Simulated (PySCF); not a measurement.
Species: C5H7N3.
Cartesian coordinates in Å at the GFN2-xTB level; atoms count from 1:
```
atom  x, y, z in Å
C1    -0.697   -1.668    0.295
C2     0.295   -0.570    0.125
N3     1.579   -0.863    0.242
C4     2.430    0.147    0.083
N5     2.103    1.392   -0.177
N6     0.838    1.695   -0.296
C7    -0.086    0.762   -0.156
C8    -1.509    1.176   -0.304
H9    -0.177   -2.599    0.504
H10   -1.294   -1.778   -0.609
H11   -1.374   -1.437    1.116
H12    3.483   -0.077    0.176
H13   -1.554    2.240   -0.515
H14   -1.980    0.624   -1.116
H15   -2.061    0.963    0.611
```

Level of theory: TDDFT wB97X-D/def2-SVPD, vertical, gas phase, core orbitals frozen in the response in PySCF.

Ground-to-excited transition dipoles (e·a0, same axes as the geometry; the sign carries no meaning), for the states with f of 0.002 or more among the lowest 8:

| state | E (eV) | μx | μy | μz |
| --- | --- | --- | --- | --- |
| S1 | 3.323 | -0.011 | 0.046 | 0.236 |
| S3 | 5.649 | 0.209 | 0.167 | 0.018 |
| S4 | 5.651 | 0.686 | 0.515 | -0.082 |
| S6 | 6.426 | -0.005 | 0.025 | 0.141 |
| S7 | 6.653 | 0.426 | -0.629 | 0.144 |
| S8 | 6.857 | -0.008 | 0.030 | 0.152 |

(1) Work out the oscillator strengths.

(2) What angle do the transition dipoles of S4 and S7 make?

(3) What peak molar absorption coefficient would the strongest computed level give as a lone Gaussian band 0.3 eV wide at half height?

## Answers

(1) f = (2/3) ΔE |μ|² with ΔE in hartree (27.2114 eV).

```json
{"state": "S1", "|μ|² (au)": "0.058", "|μ| (D)": "0.61", "f": "0.005"}
{"state": "S3", "|μ|² (au)": "0.072", "|μ| (D)": "0.68", "f": "0.010"}
{"state": "S4", "|μ|² (au)": "0.742", "|μ| (D)": "2.19", "f": "0.103"}
{"state": "S6", "|μ|² (au)": "0.021", "|μ| (D)": "0.36", "f": "0.003"}
{"state": "S7", "|μ|² (au)": "0.598", "|μ| (D)": "1.97", "f": "0.097"}
{"state": "S8", "|μ|² (au)": "0.024", "|μ| (D)": "0.39", "f": "0.004"}
```

(2) |cos θ| = |μa·μb| / (|μa| |μb|) = 0.07, so θ ≈ 86° (taken between 0 and 90°, since the signs are arbitrary).

(3) ε(max) = 2.175×10⁸ f / FWHM, with the width in cm⁻¹. S4: 2.175×10⁸ × 0.1028 / 2420 ≈ 9200 L mol⁻¹ cm⁻¹.

The TDDFT wB97X-D/def2-SVPD run behind this (15 atoms in its input) needed 78 s (wall time) on one thread (processor not recorded).
